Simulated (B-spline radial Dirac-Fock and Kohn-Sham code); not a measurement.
**Internal conversion coefficients of Pu at 200 keV**

Z = 94 (plutonium), transition energy 200 keV. Method: a Dirac-Hartree-Slater potential of the neutral atom with a Latter tail (no hole, which puts coefficients of high multipoles low close above an edge), finite nucleus with surface currents. Computed with a B-spline atomic structure program. Subshells that would emit electrons below 1 keV are left out.

Input file task.json (cfg lists n, l and occupation; rrms is the nuclear radius in fm):

```json
{"items": [{
  "Z": 94,
  "q": 0,
  "cfg": [[1, 0, 2], [2, 0, 2], [2, 1, 6], [3, 0, 2], [3, 1, 6], [3, 2, 10], [4, 0, 2], [4, 1, 6], [4, 2, 10], [4, 3, 14], [5, 0, 2], [5, 1, 6], [5, 2, 10], [5, 3, 6], [6, 0, 2], [6, 1, 6], [7, 0, 2]],
  "A": 244,
  "rrms": 5.8948,
  "do": "conversion",
  "gamma": [200],
  "edges": {"K": 121791.0, "L1": 23104.0, "L2": 22266.0, "L3": 18057.0, "M1": 5933.0, "M2": 5547.0, "M3": 4563.0, "M4": 3970.0, "M5": 3775.0, "N1": 1559.0, "N2": 1380.0, "N3": 1123.0, "N4": 846.0, "N5": 798.0, "N6": 436.0, "N7": 424.0, "O1": 350.0, "O2": 283.0, "O3": 213.0, "O4": 113.0, "O5": 102.0}
}]}
```

Launch: `python xray2_run.py task.json out`

```
subshell  electron energy (keV)        E3      E5        M1        M3        M4
       K                  78.21     0.304    1.34      2.94      20.6      39.1
      L1                 176.90     0.442    23.2     0.520      14.5      67.7
      L2                 177.73      4.82     303    0.0689      2.90      17.1
      L3                 181.94      1.74    91.7   0.00258      10.4       118
      M1                 194.07     0.141    8.67     0.125      4.16      21.7
      M2                 194.45      1.39     100    0.0186     0.881      5.57
      M3                 195.44     0.517    28.8  0.000713      3.28      40.2
      M4                 196.03    0.0151    16.2  3.28e-05    0.0618     0.999
      M5                 196.22    0.0173    8.92  1.91e-05    0.0248      1.43
      N1                 198.44    0.0417    2.67    0.0346      1.20      6.45
      N2                 198.62     0.391    29.0   0.00513     0.251      1.61
      N3                 198.88     0.144    8.17  0.000196     0.931      11.6
      N4                 199.15   0.00476    5.28  1.02e-05    0.0198     0.325
      N5                 199.20   0.00548    2.89  5.89e-06   0.00793     0.465
      N6                 199.56  1.12e-05  0.0150  4.28e-08  2.35e-05   0.00133
      N7                 199.58  5.54e-06  0.0158  4.31e-08  1.77e-06  0.000285
   total                             10.2     644      3.73      59.9       338
```

Task: For a pure E3 transition, what fraction of decays emits a photon?

Result: 1/(1 + α) = 0.0897 with the total α = 10.2; the total includes the outer subshells that are not listed.
